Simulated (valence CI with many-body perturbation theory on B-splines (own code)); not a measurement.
## Ts⁸⁵⁺ in three bases

Calculated by configuration interaction combined with many-body perturbation theory (CI+MBPT): four valence electrons over a frozen Dirac-Fock core [Ar] 3d10, radial functions for each j: 9 s, 9 p, 8 d, 6 f, 3 g, 1 h, with the one-electron correlation potential Σ1 (screened to all orders), the two-electron term Σ2, the three-electron term Σ3, Breit, model QED; selected single and double excitations, second order for the rest, scaled by the run's own slope (own B-spline code, finite nucleus).

No measured spectrum was set against this ion. As an estimate, large intervals hold to a few tenths of a per cent, small ones and those within an open d or f shell to about a per cent. The start configuration was taken from a lighter ion of the sequence.

The reference run has the lowest level (4s^2 4p1/2^2) J=0 and an ionisation energy of 8768.13 eV. Its largest variational space holds 20000 state functions.

Levels are named by their leading jj configuration (3d3/2^4 stands for four electrons in 3d with j = 3/2), which in mixed levels can hold well under half, so a name can repeat and another be missing.

Changed runs:
A. basis 6 s, 6 p, 5 d, 3 f, 1 g
B. basis 5 s, 5 p, 4 d, 2 f

Excitation energies of the reference run in cm⁻¹, and shifts in cm⁻¹:

| Level | Reference | A | B |
| --- | --- | --- | --- |
| (4s^2 4p1/2 4p3/2) J=1 | 10013900 | -183 | -748 |
| (4s^2 4p1/2 4p3/2) J=2 | 10069500 | -60 | -295 |
| (4s 4p1/2^2 4p3/2) J=2 | 11796900 | -160 | -651 |
| (4s 4p1/2^2 4p3/2) J=1 | 12001200 | -58 | -140 |
| (4s^2 4p1/2 4d3/2) J=2 | 12552600 | -112 | -76 |
| (4s^2 4p1/2 4d3/2) J=1 | 12851200 | +186 | +1313 |
| (4s 4p1/2^2 4d3/2) J=1 | 14355600 | -157 | -36 |
| (4s^2 4p1/2 4d5/2) J=2 | 14414100 | -100 | +116 |
| (4s 4p1/2^2 4d3/2) J=2 | 14422100 | -17 | +505 |
| (4s^2 4p1/2 4d5/2) J=3 | 14437000 | +38 | +679 |
| (4s 4p1/2^2 4d5/2) J=3 | 16179300 | -153 | -11 |
| (4s 4p1/2^2 4d5/2) J=2 | 16301400 | +93 | +995 |
| Ionisation energy (eV) | 8768.13 | -0.06 | -0.22 |

Time and hardware: 3 timed runs behind this needed 19 to 38 s of wall time each, on one thread of Arm Neoverse V2. The hosts were shared with other jobs.
